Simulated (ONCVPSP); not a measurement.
## Before and after: ONCV potential for Pu

Pu, optimised norm-conserving Vanderbilt (ONCV), made with ONCVPSP 4.0.1 (PBE, scalar-relativistic). Core [Xe] 4f14 5d10 6s2, reference 5f6 6p6 7s2. Waves: 7s: rc 3.80 bohr, ncon 4, nbas 8, qcut 2 1/bohr, 1 projector; 6p: rc 1.75 bohr, ncon 4, nbas 7, qcut 5.1 1/bohr, 3 projectors, debl 2.1 Ha; d scattering state at 0.09 Ha: rc 3.10 bohr, ncon 5, nbas 9, qcut 3.3 1/bohr, 2 projectors, debl 0.7 Ha; 5f: rc 1.20 bohr, ncon 4, nbas 7, qcut 8.4 1/bohr, 1 projector. Local part: polynomial inside 1.10 bohr (lpopt 3, dvloc0 2 Ha). Core correction: polynomial model core, fcfact 0.5.

In the d channel the program set the typed energies aside and used 0.050, 0.750 Ha.

Change: local potential polynomial inside 0.95 bohr (lpopt 5, dvloc0 2 Ha).

Cutoffs: the cutoffs (Ha) at which the residual kinetic energy of the hardest occupied pseudo-wave falls to 1 and 0.1 mHa per electron; they do not see the model core or the augmentation charge, which bear on the density cutoff. Errors are all-electron minus pseudo energies relative to the spin-unpolarised reference configuration.

Question: What does the change do?

Answer: The potential gets neither clearly harder nor softer (131 Ha and 151 Ha → 131 Ha and 151 Ha); both files keep a bound ghost (s); the lowest positive-energy flag moves from d at 96.2 eV to d at 0.1 eV; of the 3 tests that both files solve, the error grows in 0 and shrinks in 1 by more than 15 % and 0.3 meV (median size 25.8 → 24.8 meV); the range in which the d phases agree widens (upper end 3.1 → 4.2).

```csv
quantity,base,changed
"cutoff, loose",131 Ha,131 Ha
"cutoff, tight",151 Ha,151 Ha
bound ghosts,s,s
GHOST(+) flags under 300 eV,"d at 96.2 eV, p at 144.3 eV","d at 0.1 eV, p at 0.2 eV"
tests with a reliable result,3 of 4,3 of 4
"error for 5f6 6p6 7s1, meV [ΔE 6.33 eV]",-9.1,-7.0
"error for 5f6 6p6 7s0, meV [ΔE 18.05 eV]",-52,-52
"error for 5f6 6p6 6d1 7s0, meV [ΔE 8.53 eV]",-26,-25
s: phases at 3.86 bohr within 0.05 rad from the reference energy up to (Ha; the scan ends near 5),n/a,n/a
p: phases at 1.77 bohr within 0.05 rad from the reference energy up to (Ha; the scan ends near 5),to the end of the scan,to the end of the scan
d: phases at 3.15 bohr within 0.05 rad from the reference energy up to (Ha; the scan ends near 5),3.1,4.2
f: phases at 1.22 bohr within 0.05 rad from the reference energy up to (Ha; the scan ends near 5),to the end of the scan,to the end of the scan
"rms error of d²Exc/dni dnj with the model core, mHa",0.83,0.83
```

 A true bound ghost makes a file unfit for plane-wave use even where its test errors are small: the radial tests pick states by their node count and pass the ghost by.

The phases are scanned on a grid, which can step over a narrow ghost, so a range of agreement may be shorter than given.

Time and hardware: two timed runs behind this needed 5.1 s of wall time each, on one thread (processor not recorded).
